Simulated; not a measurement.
Reactions of `C[SiH2][GaH2]`.

Computed with an electronic-structure code on PBE0-D4/def2-TZVP structures; ΔE is electronic, products minus reactants. CCSD(T)/CBS is the MP2 limit (def2-TZVPP, def2-QZVPP) plus CCSD(T) − MP2 in def2-TZVPP, frozen cores. This one scheme is used for every species, atoms too. Functionals use def2-TZVPP. Open shells (•) are unrestricted, without spin–orbit coupling. Spin–orbit coupling would lower the free atoms: a little for C, Si; clearly for Ga. Bonds to Ga are less sure, by a few kJ/mol each and by 10 to 20 or more in all where they break to atoms, as the def2 sets lack core-valence functions. Scalar relativity is left out up to krypton. Each species was taken in one conformer, which may not be the lowest. Close contacts that the SMILES don't draw, and that count in the energies: Ga···O 2.24 Å in `O[SiH2][CH2][GaH2]`.

```csv
reaction,PBE0-D4 (kJ/mol),B2PLYP (kJ/mol),LDA (SPW92) (kJ/mol),ωB97M-V (kJ/mol),CCSD(T)/CBS(def2) (kJ/mol)
`C[SiH2][GaH2]` + `N=C=N` → `N=C=N[SiH2][GaH2]` + CH₄,-77,-85,-72,-78,-81
`C[SiH2][GaH2]` → `[GaH2]`• + `C[SiH2]`•,291,285,328,300,312
`C[SiH2][GaH2]` → `[CH2]` (triplet) + `[SiH3][GaH2]`,470,462,542,475,472
`C[SiH2][GaH2]` + NH₃ → `N[SiH2][GaH2]` + CH₄,-43,-50,-44,-47,-46
`C[SiH2][GaH2]` → C• + Ga• + 7 H• + Si•,2977,2957,3323,2996,3005
`C[SiH2][GaH2]` → `[GaH3]` + `C[SiH]`,264,242,277,240,250
`C[SiH2][GaH2]` + `C[SiH2]O` → `O[SiH2][CH2][GaH2]` + `C[SiH3]`,-9,-13,-20,-20,-19
`C[SiH2][GaH2]` → `[CH3][GaH2]` + `[SiH2]`,276,250,293,250,254
`C[SiH2][GaH2]` + PH₃ → `[PH2][GaH2]` + `C[SiH3]`,-36,-41,-37,-39,-39
`C[SiH2][GaH2]` + CH₃NH₂ → `CN[SiH2][GaH2]` + CH₄,-48,-53,-50,-51,-52
```

Largest T1 diagnostic: 0.017, for `N=C=N`.

Wall times of runs on species here (3 to 12 atoms): PBE0-D4/def2-TZVPP single point (21 runs), 0.25 to 6.5 s each on 2 to 4 threads; PBE0-D4/def2-TZVP vibrational analysis (20 runs), 0.9 s to 3 min each on 2 to 4 threads, plus one NVIDIA H100 GPU for 3 of the runs. They ran on various AMD EPYC and Arm Neoverse processors (where recorded). Some hosts and some GPUs were shared, so the times are rough. The program was a development build.
